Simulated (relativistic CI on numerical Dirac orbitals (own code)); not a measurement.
**Level scheme of Md C**

Computed by Dirac-Coulomb-Breit CI, separate exchange-only KLI orbitals for each configuration, model QED (radiative potential, 1s self-energy scaled to tabulated hydrogen-like ionisation energies), unscaled Slater integrals (own radial code, finite nucleus).

CI space: 1s2, 1s 2s, 1s 2p, 1s 3s, 1s 3p, 1s 3d, 1s 4s, 1s 4p, 1s 4d, 1s 4f, 1s 5s, 1s 5p, 1s 5d, 1s 5f, 1s 5g, 1s 6s, 1s 6p, 1s 6d, 2s2. Levels of other configurations are missing.

```
No.  Configuration  Term  J  E (eV)    %  Landé g  jj configuration (%)
  1            1s2    1S  0       0  100                   closed (100)
  2          1s 2s    3S  1  119690  100    1.733           1s 2s (100)
  3          1s 2p   3P°  1  119828   67    1.064        1s 2p1/2 (100)
  4          1s 2p   3P°  0  120000  100                 1s 2p1/2 (100)
  5          1s 2s    1S  0  120027  100                    1s 2s (100)
  6          1s 2p   3P°  2  126811  100    1.339        1s 2p3/2 (100)
  7          1s 2p   1P°  1  126882   67    1.182        1s 2p3/2 (100)
  8          1s 3s    3S  1  144101  100    1.764           1s 3s (100)
  9          1s 3p   3P°  1  144133   67    1.097        1s 3p1/2 (100)
 10          1s 3p   3P°  0  144176  100                 1s 3p1/2 (100)
 11          1s 3s    1S  0  144189  100                    1s 3s (100)
 12          1s 3p   3P°  2  146217  100    1.369        1s 3p3/2 (100)
 13          1s 3d    3D  2  146223   60    0.968        1s 3d3/2 (100)
 14          1s 3d    3D  1  146234  100    0.565        1s 3d3/2 (100)
 15          1s 3p   1P°  1  146239   67    1.232        1s 3p3/2 (100)
 16          1s 3d    3D  3  146718  100    1.237        1s 3d5/2 (100)
 17          1s 3d    1D  2  146725   60    1.103        1s 3d5/2 (100)
 18          1s 4s    3S  1  152302  100    1.775           1s 4s (100)
 19          1s 4p   3P°  1  152314   67    1.107        1s 4p1/2 (100)
 20          1s 4p   3P°  0  152331  100                 1s 4p1/2 (100)
 21          1s 4s    1S  0  152337  100                    1s 4s (100)
 22          1s 4p   3P°  2  153179  100    1.380        1s 4p3/2 (100)
 23          1s 4d    3D  2  153182   60    0.979        1s 4d3/2 (100)
 24          1s 4d    3D  1  153187  100    0.583        1s 4d3/2 (100)
 25          1s 4p   1P°  1  153189   67    1.250        1s 4p3/2 (100)
 26          1s 4f   3F°  3  153393   57    0.962        1s 4f5/2 (100)
 27          1s 4d    3D  3  153393  100    1.248        1s 4d5/2 (100)
 28          1s 4f   3F°  2  153395  100    0.717        1s 4f5/2 (100)
 29          1s 4d    1D  2  153396   60    1.118        1s 4d5/2 (100)
 30          1s 4f   3F°  4  153492  100    1.182        1s 4f7/2 (100)
 31          1s 4f   1F°  3  153493   57    1.070        1s 4f7/2 (100)
 32          1s 5s    3S  1  155964  100    1.780           1s 5s (100)
 33          1s 5p   3P°  1  155970   67    1.112        1s 5p1/2 (100)
 34          1s 5p   3P°  0  155978  100                 1s 5p1/2 (100)
 35          1s 5s    1S  0  155981  100                    1s 5s (100)
 36          1s 5p   3P°  2  156406  100    1.385        1s 5p3/2 (100)
 37          1s 5d    3D  2  156407   60    0.984        1s 5d3/2 (100)
 38          1s 5d    3D  1  156410  100    0.591        1s 5d3/2 (100)
 39          1s 5p   1P°  1  156411   67    1.259        1s 5p3/2 (100)
 40          1s 5f   3F°  3  156515   57    0.967        1s 5f5/2 (100)
 41          1s 5d    3D  3  156515  100    1.253        1s 5d5/2 (100)
 42          1s 5f   3F°  2  156516  100    0.724        1s 5f5/2 (100)
 43          1s 5d    1D  2  156517   60    1.125        1s 5d5/2 (100)
 44          1s 5g    3G  4  156566   55    0.965        1s 5g7/2 (100)
 45          1s 5f   3F°  4  156566  100    1.187        1s 5f7/2 (100)
 46          1s 5g    3G  3  156567  100    0.791        1s 5g7/2 (100)
 47          1s 5f   1F°  3  156567   57    1.077        1s 5f7/2 (100)
 48          1s 5g    3G  5  156596  100    1.148        1s 5g9/2 (100)
 49          1s 5g    1G  4  156597   55    1.053        1s 5g9/2 (100)
 50          1s 6s    3S  1  157901  100    1.782           1s 6s (100)
 51          1s 6p   3P°  1  157904   67    1.115        1s 6p1/2 (100)
 52          1s 6p   3P°  0  157908  100                 1s 6p1/2 (100)
 53          1s 6s    1S  0  157910  100                    1s 6s (100)
 54          1s 6p   3P°  2  158153  100    1.388        1s 6p3/2 (100)
 55          1s 6d    3D  2  158154   60    0.987        1s 6d3/2 (100)
 56          1s 6d    3D  1  158155  100    0.596        1s 6d3/2 (100)
 57          1s 6p   1P°  1  158156   67    1.263        1s 6p3/2 (100)
 58          1s 6d    3D  3  158216  100    1.256        1s 6d5/2 (100)
 59          1s 6d    1D  2  158217   60    1.129        1s 6d5/2 (100)
```

Energies count from the lowest computed level; ° marks odd parity. Filled j subshells are mostly left out of the jj labels.

The mean weight of the leading LS term, summed over parents, in these 59 levels is 85 %, and that of the leading jj configuration (from the same eigenvectors) 100 %, so jj coupling describes them better and the LS labels are nominal.

At this charge energies of transitions that change n are usually good to better than 1 %, and those within a shell (Δn = 0) to a few per cent.

LS names give the leading component of a level, which can be under half, so a name can repeat, a term be missing and a line seem to break the LS rules.

Time and hardware: a run of the calculation behind this took 2.6 s (wall time) on one thread (processor not recorded).
